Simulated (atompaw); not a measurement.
**Logarithmic derivatives: niobium, PAW (atompaw)**

```json
{"Element": "niobium (Nb)", "Generator": "atompaw 4.2.0.5", "Type": "PAW", "Functional": "LDA (PW92)", "Relativity": "scalar-relativistic", "Frozen core": "[Kr]", "Valence charge": "5", "Reference configuration": "4d4 5s1 5p0", "Partial waves": "5s (bound): rc 3.00 bohr; 5s channel at 3.25 Ry: rc 3.00 bohr; 5p (bound, empty): rc 3.00 bohr; 5p channel at 1.4 Ry: rc 3.00 bohr; 4d (bound): rc 2.45 bohr; 4d channel at 4.5 Ry: rc 2.45 bohr", "Local potential": "troulliermartins scheme with l = 3 at 0.5 Ry, radius 2.05 bohr", "Core correction": "smooth core density matched at 2.25 bohr", "Augmentation charge": "besselshape compensation charge, radius 2.30 bohr; PAW radius 3.00 bohr; waves and projectors: custom polynom2 7 10 vanderbiltortho"}
```

The phase is arctan(r·u′/u) with u = r·R(r), unwrapped; energies in Ry, scanned from -2 to 5 Ry. A pole is an energy at which the radial function vanishes at the test radius. The pseudo phase is shifted by a multiple of π to meet the all-electron one at the reference energy, and phase errors are pseudo minus all-electron; the curves can meet again beyond the range given. Levels narrower than the energy grid can be missing from the lists of poles.

Question: For each channel, where are the poles, and over which energies does the pseudopotential scatter like the atom?

Answer:

```
channel  radius (bohr)  reference energy (Ry)  poles, all-electron  poles, pseudo  unbroken range about the reference energy with phases within 0.05 rad  phase error 1 Ry above the reference energy (rad)
      s           3.02                  -0.31                 1.51           1.50                                                              below 4.0                                             -0.002
      p           3.02                  -0.09                 2.50    -0.62, 2.46                                                            -0.6 to 3.4                                             -0.000
      d           3.02                  -0.24           0.11, 4.37     0.11, 4.38                                                              below 1.6                                             +0.006
```

Note: ghost states, extra bound levels that the all-electron valence spectrum of the same l lacks: s at -45.4 eV, p at -8.3 eV. A true bound ghost makes a file unfit for plane-wave use.

Phases in the s channel:

| E (Ry) | all-electron | pseudo |
| --- | --- | --- |
| -2.00 | 1.280 | 1.282 |
| -1.76 | 1.250 | 1.251 |
| -1.52 | 1.209 | 1.210 |
| -1.28 | 1.153 | 1.153 |
| -1.04 | 1.066 | 1.066 |
| -0.80 | 0.921 | 0.921 |
| -0.56 | 0.642 | 0.641 |
| -0.32 | 0.075 | 0.075 |
| -0.08 | -0.639 | -0.639 |
| 0.16 | -1.060 | -1.061 |
| 0.40 | -1.267 | -1.268 |
| 0.64 | -1.383 | -1.384 |
| 0.88 | -1.456 | -1.458 |
| 1.12 | -1.509 | -1.510 |
| 1.36 | -1.549 | -1.551 |
| 1.60 | -1.582 | -1.584 |
| 1.84 | -1.611 | -1.613 |
| 2.08 | -1.638 | -1.640 |
| 2.32 | -1.665 | -1.666 |
| 2.56 | -1.692 | -1.693 |
| 2.80 | -1.722 | -1.723 |
| 3.04 | -1.758 | -1.758 |
| 3.28 | -1.802 | -1.802 |
| 3.52 | -1.861 | -1.862 |
| 3.76 | -1.946 | -1.953 |
| 4.00 | -2.087 | -2.117 |
| 4.24 | -2.351 | -2.491 |
| 4.48 | -2.889 | -3.371 |
| 4.72 | -3.616 | -4.111 |
| 4.96 | -4.064 | -4.410 |

The atompaw run behind this needed 7.7 s on one thread (processor not recorded).
